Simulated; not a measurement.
The francium ion Fr17+, configuration [Xe] 4f14 5d2.

All-electron calculation, scalar-relativistic Kohn-Sham, BLYP, spin-polarised, spherical densities, finite nucleus; open shells are filled with parallel spins first (spin-orbit coupling, left out, can overturn this in heavy ions); Fermi nuclear charge, rms radius 5.6951 fm. Program: a radial shooting solver on a logarithmic mesh with Libxc functionals.

Energy parts (hartree):
| part | energy |
|---|---|
| total | -24153.1987 |
| kinetic | 27798.0139 |
| electron-nucleus | -59756.5782 |
| Hartree | 8221.2202 |
| exchange-correlation | -415.8546 |

Orbitals (lengths in bohr, moments of r in powers of bohr; <r^-3> diverges for s and p1/2):
| orbital | occ. | eigenvalue (hartree) | <r^-3> | <r^4> |
|---|---|---|---|---|
| 1s up | 1 | -3736.376 | - | 2.624e-07 |
| 1s down | 1 | -3736.376 | - | 2.624e-07 |
| 2s up | 1 | -694.2254 | - | 0.00003688 |
| 2s down | 1 | -694.2093 | - | 0.00003688 |
| 2p up | 3 | -589.1633 | 37600 | 0.00003191 |
| 2p down | 3 | -589.1498 | 37600 | 0.00003191 |
| 3s up | 1 | -180.8019 | - | 0.001308 |
| 3s down | 1 | -180.7952 | - | 0.001308 |
| 3p up | 3 | -151.1709 | 8933 | 0.001502 |
| 3p down | 3 | -151.1635 | 8933 | 0.001502 |
| 3d up | 5 | -123.1960 | 1041 | 0.001153 |
| 3d down | 5 | -123.1839 | 1041 | 0.001153 |
| 4s up | 1 | -53.17153 | - | 0.02717 |
| 4s down | 1 | -53.15616 | - | 0.02716 |
| 4p up | 3 | -43.43936 | 2288 | 0.03676 |
| 4p down | 3 | -43.42460 | 2288 | 0.03672 |
| 4d up | 5 | -32.88619 | 240.7 | 0.04683 |
| 4d down | 5 | -32.86856 | 240.7 | 0.04670 |
| 4f up | 7 | -21.42911 | 52.33 | 0.05797 |
| 4f down | 7 | -21.40880 | 52.41 | 0.05750 |
| 5s up | 1 | -19.96619 | - | 0.4606 |
| 5s down | 1 | -19.87520 | - | 0.4576 |
| 5p up | 3 | -16.84605 | 573.6 | 0.6799 |
| 5p down | 3 | -16.74105 | 577.6 | 0.6778 |
| 5d up | 2 | -13.24642 | 55.03 | 1.110 |
| 5d down | 0 | -13.13468 | 55.21 | 1.116 |

The highest occupied level is 5d up at -360.45 eV. For comparison, the ionisation energy in NIST's Atomic Spectra Database is 375 eV (theoretical). In exact Kohn-Sham theory the highest level is minus the ionisation energy, but local and semilocal functionals leave it too shallow, through self-interaction and a potential that decays too fast; potentials with the right tail come closer. The density falls to 0.001 e/bohr^3 at r = 1.90 bohr. Summed over all electrons, <r^2> = 13.14 bohr^2, which gives a Langevin (diamagnetic) susceptibility term of -10.4 x 10^-6 cm^3/mol. The spin density at the nucleus is -35.98 e/bohr^3 (1s -0.71, 2s -6.44, 3s 0.24, 4s 5.81, 5s -34.87). Spin moment in Bohr magnetons: 2.

The run behind this needed 0.27 s of wall time on one thread (processor not recorded).
